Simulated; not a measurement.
A set of 12 reactions (ligand exchange), with CCSD(T)/CBS values in kJ/mol:

```tsv
reaction	ΔE
`O[SiH](F)[NH][GeH3]` + HBr → `[GeH3][Br]` + `N[SiH](O)F`	-69.4
`C[SiH](C)[GeH3]` + `BO` → `BO[SiH](C)C` + GeH₄	-80.1
`[SiH3][SnH2][SH]` + `CN[SiH2]Cl` → `CN([SiH3])[SiH2]Cl` + `[SH][SnH3]`	-18.9
`CCB(F)Br` + H₂S → `CCB(F)S` + HBr	11.6
`C[S][Al]([F])[SiH3]` + H₂S → `[F][Al]([SiH3])[SH]` + CH₃SH	-6.7
`[SiH3][O][GeH2][SH]` + `C#CS` → `C#CS[SiH3]` + `[OH][GeH2][SH]`	41.0
`[SiH3][SnH2][CH2]Cl` + H₂S → `[SiH3][SnH2][SH]` + `CCl`	-83.3
`C#CBCO` + PH₃ → `C#CBP` + CH₃OH	-21.4
`[SiH3][SiH2]BS` + `O[SiH3]` → `[SiH3]O[SiH2]BS` + SiH₄	-99.9
`[F][Hf]([F])([F])[I]` + H–F → `[F][Hf]([F])([F])[F]` + HI	-24.1
`[PH2][GaH2]` + `[OH][AlH2]` → `[AlH2][O][GaH2]` + PH₃	-32.2
`[OH][SnH2][Br]` + NH₃ → `[NH2][SnH2][Br]` + H₂O	25.4
```

Program: an electronic-structure code. Geometries: PBE0-D4/def2-TZVP. ΔE: electronic, gas phase. CCSD(T)/CBS is the MP2 limit (def2-TZVPP, def2-QZVPP) plus CCSD(T) − MP2 in def2-TZVPP, frozen cores. This one scheme is used for every species. Functionals use def2-TZVPP. B3LYP here is the variant with VWN-RPA as its local correlation; programs differ in this. Elements past krypton have def2 core potentials. For Br, Ga, Ge, Hf, I, Sn outer-core shells are correlated without core-valence functions, which leaves a few kJ/mol of doubt a bond. Scalar relativity is left out up to krypton. One conformer a species, not always the lowest.

(1) Give the mean, mean absolute and largest difference (level minus CCSD(T)/CBS, kJ/mol) for: PBE-D4, r2SCAN-D4, PBE0-D4, B3LYP-D4, ωB97X-V, B3LYP, MP2/def2-TZVPP, SCS-MP2/def2-TZVPP, CCSD/def2-TZVPP, CCSD(T)/def2-TZVPP, HF/def2-QZVPP, SCS-MP2/def2-QZVPP, HF/CBS(def2), CCSD/CBS(def2). (An estimate is asked.)

The largest T1 diagnostic in the set is 0.017, for `C#CBP` (customary mark 0.02).

CCSD(T)/CBS is a level of theory with its own doubt, and the functionals carry their triple-zeta basis error, so these figures describe this set and don't rank the functionals.

## Answers

(1) The calculation gave: 
| level | mean | mean absolute | largest |
| --- | --- | --- | --- |
| PBE-D4 | 2.5 | 9.8 | 24.8 |
| r2SCAN-D4 | -1.3 | 4.5 | -10.7 |
| PBE0-D4 | 1.3 | 6.8 | 17.3 |
| B3LYP-D4 | -2.4 | 3.5 | -14.7 |
| ωB97X-V | -2.1 | 3.6 | -15.5 |
| B3LYP | -3.3 | 5.7 | -19.2 |
| MP2/def2-TZVPP | -1.5 | 3.2 | -8.3 |
| SCS-MP2/def2-TZVPP | -3.2 | 4.8 | -13.2 |
| CCSD/def2-TZVPP | -1.5 | 3.6 | -7.9 |
| CCSD(T)/def2-TZVPP | -0.7 | 2.6 | -6.4 |
| HF/def2-QZVPP | -8.5 | 13.7 | -29.1 |
| SCS-MP2/def2-QZVPP | -3.1 | 4.1 | -11.6 |
| HF/CBS(def2) | -8.6 | 13.8 | -29.5 |
| CCSD/CBS(def2) | -0.8 | 1.9 | -3.4 |

Wall-clock times of runs on species here (2 to 14 atoms): PBE-D4/def2-TZVPP single point (43 runs), 0.2 to 5.5 s each on 2 to 4 threads, plus one NVIDIA H100 GPU for one of the runs; r2SCAN-D4/def2-TZVPP single point (43 runs), 0.45 to 9.5 s each on 2 to 4 threads, plus one NVIDIA H100 GPU for one of the runs; MP2/def2-QZVPP single point (27 runs), 4.3 to 40 s each on 2 to 4 threads, plus one NVIDIA H100 GPU for 2 of the runs; PBE0-D4/def2-TZVP vibrational analysis (37 runs), 0.8 s to 5.4 min each on 2 to 4 threads, plus one NVIDIA H100 GPU for one of the runs. They ran on various AMD EPYC, Arm Neoverse and Intel Xeon processors (where recorded). Some hosts and some GPUs were shared, so the times are rough. The program was a development build.
